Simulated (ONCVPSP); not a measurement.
**What the settings do to the ONCV potential of protactinium**

Base potential:

ONCVPSP 4.0.1 input, shortened (lines: element, Z, core and valence counts, functional; n l f; lmax; l rc ep ncon nbas qcut; lloc lpopt rc5 dvloc0; l nproj debl; icmod fcfact rcfact), PBEsol, scalar-relativistic:

```
  Pa 91.00   14    4  -116133      upf
    1    0    2.00
    2    0    2.00
    2    1    6.00
    3    0    2.00
    3    1    6.00
    3    2   10.00
    4    0    2.00
    4    1    6.00
    4    2   10.00
    4    3   14.00
    5    0    2.00
    5    1    6.00
    5    2   10.00
    6    0    2.00
    5    3    2.00
    6    1    6.00
    6    2    1.00
    7    0    1.75
    3
    0    3.20    0.00    4    7    1.80
    1    2.60    0.00    4    8    6.10
    2    3.10    0.00    5    8    2.90
    3    1.95    0.00    4    9    7.10
    4    5    1.25    0.00
    0    3    3.80
    1    3    1.60
    2    1    3.80
    3    2    0.80
    3    2.00    1.60
```

Cutoffs, loose and tight: the cutoffs (Ha) at which the residual kinetic energy of the hardest occupied pseudo-wave falls to 1 and 0.1 mHa per electron. They do not see the model core or the augmentation charge, which bear on the density cutoff. Test errors are all-electron minus pseudo excitation energies from the reference, over the configurations 5f2 6p6 6d1 7s2; 5f2 6p6 6d1 7s1; 5f2 6p6 6d1 7s0; 5f1 6p6 6d2 7s2. A dash means not determined; rows that change the core or the reference have their own tests. The largest error is taken over the tests solved by every variant that gives reliable tests at all: 5f2 6p6 6d1 7s0; 5f2 6p6 6d1 7s1; 5f2 6p6 6d1 7s2.

A true bound ghost makes a file unfit for plane-wave use even where its test errors are small: the radial tests pick states by their node count and pass the ghost by.

```csv
change,outcome,"cutoff, loose","cutoff, tight",bound ghosts,GHOST(+) flags above zero,largest test error (meV)
base,generated,24 Ha,68 Ha,s,"s, p, d",-22
d: rc 4.3,generated,24 Ha,68 Ha,s,"s, p, d",-27
"local potential polynomial inside 1.55 bohr (lpopt 1, dvloc0 6 Ha)",generated,24 Ha,68 Ha,none,s,-26
"core correction Teter function, fcfact 3.3, rcfact 1.6",generated,24 Ha,68 Ha,s,"s, p, d",-26
fully relativistic,generated,24 Ha,72 Ha,s,"s, p3/2, p1/2, d3/2",-0.7
f: nproj 3,generated,24 Ha,68 Ha,s,"s, p, d",-22
```

Time and hardware: 5 timed runs behind this took 6 to 9.3 s of wall time each (median 6.5 s), on one thread (processor not recorded).
